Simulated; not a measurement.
Species: C₅H₁₂O, charge 0, multiplicity 1. 
Geometry from a B3LYP-D3(BJ)/def2-TZVP optimisation:
SMILES: [C@@H](C)(O)CCC
```xyz
18

C     -2.7078    -0.6533    -0.4154
C     -1.5179     0.0262     0.2558
C     -0.2222    -0.1456    -0.5323
C      0.9870     0.5091     0.1175
C      2.2368     0.4064    -0.7456
O      1.1832    -0.1391     1.3803
H     -2.5390    -1.7282    -0.5173
H     -3.6239    -0.5148     0.1617
H     -2.8814    -0.2510    -1.4169
H     -1.3770    -0.3749     1.2610
H     -1.7252     1.0950     0.3754
H     -0.3435     0.2752    -1.5357
H     -0.0050    -1.2114    -0.6603
H      0.7579     1.5707     0.2909
H      3.0943     0.8693    -0.2502
H      2.0930     0.9136    -1.7019
H      2.4782    -0.6406    -0.9389
H      1.9499     0.2533     1.8107
```
Charge 0, spin multiplicity 1.

Wanted: atomisation energy (electronic, to ground-state atoms), in kJ/mol. Correlated levels leave the core frozen unless marked. UHF or UKS for open shells. No spin-orbit coupling. Non-relativistic. The coupled-cluster limit lacks core correlation, which all-electron functionals hold. CBS marks a two-point X^-3 extrapolation of the correlation energy; Hartree-Fock from the larger set. [CCSD(T)-MP2]/basis is that difference in the basis named.

```
level                                                                 program  atomisation energy (kJ/mol)
-------------------------------------------------------------  --------------  ---------------------------
HF/6-31G                                                              unnamed                       5053.6
revPBE-D3(BJ)/def2-TZVPD                                      unnamed + dftd3                       7039.9
B3LYP-D3(BJ)/def2-TZVPD                                       unnamed + dftd3                       7094.2
PBE0-D3(BJ)/def2-TZVP                                         unnamed + dftd3                       7124.8
PBE0/def2-TZVP                                                        unnamed                       7095.4
r2SCAN0-D4/def2-TZVPD                                         unnamed + dftd4                       7027.6
r2SCAN0/def2-TZVPD                                                    unnamed                       7017.9
CAM-B3LYP-D3(BJ)/def2-TZVPD                                   unnamed + dftd3                       7121.0
CAM-B3LYP-D4/def2-TZVPD                                       unnamed + dftd4                       7122.4
LC-wPBE/def2-TZVPD                                                    unnamed                       7081.1
wB97X/def2-TZVPD                                                      unnamed                       7081.9
B2GP-PLYP-D3(BJ)/def2-TZVPD                                   unnamed + dftd3                       7006.0
RI-MP2/aug-cc-pVQZ                                                    unnamed                       7122.3
RI-MP2/cc-pVQZ                                                        unnamed                       7108.9
RI-MP2/CBS(aug-cc-pVTZ,aug-cc-pVQZ)                                   unnamed                       7172.3
SCS-MP2/aug-cc-pVTZ                                                   unnamed                       7030.6
CCSD/STO-3G                                                           unnamed                       7252.5
CCSD/cc-pVTZ                                                          unnamed                       6860.0
RI-MP2/CBS(aug-cc-pVTZ,aug-cc-pVQZ)+[CCSD(T)-MP2]/aug-cc-pVTZ         unnamed                       7101.6
RI-MP2/CBS(cc-pVTZ,cc-pVQZ)+[CCSD(T)-MP2]/cc-pVQZ                     unnamed                       7097.7
CCSD(T)/CBS(cc-pVTZ,cc-pVQZ)                                          unnamed                       7093.7
```
